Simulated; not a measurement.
Input:

Input:
```yaml
crystal:
  periodic: [false, false, false]
  atoms:
    - {symbol: Rb, position_ang: [-0.00000000, -0.00000000, -2.26731938]}
    - {symbol: I, position_ang: [0.00000000, 0.00000000, 1.58284561]}
basis:
  gaussian:
    orbitals: def2-TZVPD
hamiltonian:
  xc: {name: wB97M-V}
total_charge: 1
magnetization: {spin_polarized: true, initial_magnetization: 1}
output: {forces: true}
```

**Question.** Which total energy does the run end on?

**Answer.** -321.54655 Eh (wB97M-V/def2-TZVPD). The basis has 92 functions.
